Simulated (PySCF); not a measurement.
PySCF was given this input:
```python
from pyscf import gto, scf, dft

mol = gto.Mole()
mol.atom = '''
    C    -0.54726951   -2.22431895   -0.32990957
    C     0.30993647   -1.05550925   -0.77014277
    C     1.78522249   -1.34898327   -0.59090088
    Te   -0.26138041    0.77827485    0.27427746
    H    -0.38522490   -2.44076777    0.72425986
    H    -0.28838461   -3.11561118   -0.90206782
    H    -1.60396862   -2.01620318   -0.48132581
    H     0.11006761   -0.83577690   -1.81942273
    H     2.01166899   -1.54126340    0.45606238
    H     2.06418373   -2.23274127   -1.16530555
    H     2.39610245   -0.51505980   -0.92890881
'''
mol.basis = 'def2-sv(p)'
mol.ecp = {'Te': 'def2-sv(p)'}
mol.spin = 1
mol.verbose = 4
mol.build()

mf = dft.ROKS(mol)
mf.xc = 'b3lyp'
mf.kernel()
mf.analyze()
```

Q: What dipole moment does B3LYP/def2-SV(P) (PySCF) give?

A: 1.38 D

Q: Estimate the nuclear repulsion energy that B3LYP/def2-SV(P) returns for this input.

A: 187.0401 Eh

The dipole moment belongs to the state on which the SCF converged, which isn't shown to be the lowest.

Q: Roughly what does it cost on one core?

A: about 27 core-seconds (a rough figure).
